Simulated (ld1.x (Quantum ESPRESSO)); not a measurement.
Pseudopotential generation for copper (Cu): ultrasoft, BP86, scalar-relativistic.

ld1.x (Quantum ESPRESSO) 7.5 was run on this input:

```
&input
   title='Cu', zed=29., rel=1, dft='BP', iswitch=3,
   config='[Ar] 3d8 4s0 4p0',
   nld=3, rlderiv=2.35, eminld=-6.0, emaxld=5.0, deld=0.02
 /
 &inputp
   pseudotype=3, tm=.true., lloc=-1, rcloc=1.10,
   nlcc=.false.,
   which_augfun='PSQ', rmatch_augfun=0.85,
   file_pseudopw='Cu.UPF', file_wfcaegen='ae.wfc', file_wfcncgen='nc.wfc', file_beta='beta', file_chi='chi', file_wfcusgen='us.wfc'
 /
6
4S  1  0   0.00   0.00  1.50  1.75  0.0
4S  1  0   0.00  -2.20  1.50  1.75  0.0
4P  2  1   0.00   0.00  1.95  2.15  0.0
4P  2  1   0.00  -1.15  1.95  2.15  0.0
3D  3  2   8.00   0.00  1.05  1.30  0.0
3D  3  2   0.00   0.05  1.05  1.30  0.0
 &test
   configts(1)='3d8 4s0 4p0'
 /
```

Command:

```bash
ld1.x < Cu.in > Cu.out
```

Resulting log (shortened: banner, matrices, multipoles, cross overlaps and the repeated all-electron block are left out):

```
[... start of the log left out ...]
     Etot =   -3305.671126 Ry,   -1652.835563 Ha,  -44975.946905 eV

     Ekin =    3355.110957 Ry,    1677.555479 Ha,   45648.610077 eV
     Encl =   -7871.376195 Ry,   -3935.688098 Ha, -107095.528968 eV
     Eh   =    1344.034064 Ry,     672.017032 Ha,   18286.515024 eV
     Exc  =    -133.439952 Ry,     -66.719976 Ha,   -1815.543039 eV

     normalization and overlap integrals

     s(1S/1S) =  1.000000  <r> =   0.0521  <r2> =    0.0037  r(max) =   0.0341
     s(2S/2S) =  1.000000  <r> =   0.2352  <r2> =    0.0653  r(max) =   0.1960
     s(2P/2P) =  1.000000  <r> =   0.2064  <r2> =    0.0523  r(max) =   0.1585
     s(3S/3S) =  1.000000  <r> =   0.7054  <r2> =    0.5740  r(max) =   0.6112
     s(3P/3P) =  1.000000  <r> =   0.7366  <r2> =    0.6386  r(max) =   0.6189
     s(3D/3D) =  1.000000  <r> =   0.8549  <r2> =    0.9290  r(max) =   0.5887
     s(4S/4S) =  1.000000  <r> =   2.0512  <r2> =    4.7621  r(max) =   1.8134
     s(4P/4P) =  1.000000  <r> =   2.3899  <r2> =    6.5016  r(max) =   2.0807

     ------------------------ End of All-electron run ------------------------

     --------------------- Generating US pseudopotential ---------------------

      Generating local potential from pseudized AE potential:
      Matching radius rcloc =   1.1000

      Local pseudo, rcloc= 1.114 Estimated cut-off energy=    18.90 Ry
      Wfc-us  4S rcutus= 1.747  Estimated cut-off energy=    14.34 Ry
      Wfc-us  4S rcutus= 1.747  Estimated cut-off energy=    14.75 Ry
      l=   0 integral=    0.023133596 r(ikk)     1.979222657

 %%%%%%%%%%%%%%%%%%%%%%%%%%%%%%%%%%%%%%%%%%%%%%%%%%%%%%%%%%%%%%%%%%%%%%%%%%%%%%
     Error in routine compute_chi (1):
     chi too large beyond r_c
 %%%%%%%%%%%%%%%%%%%%%%%%%%%%%%%%%%%%%%%%%%%%%%%%%%%%%%%%%%%%%%%%%%%%%%%%%%%%%%

     stopping ...
```

The run stopped because the function χ = (ε − T − V_loc)φ does not vanish beyond the cutoff radius.

The run took about 0.11 s on one core of a shared server CPU.
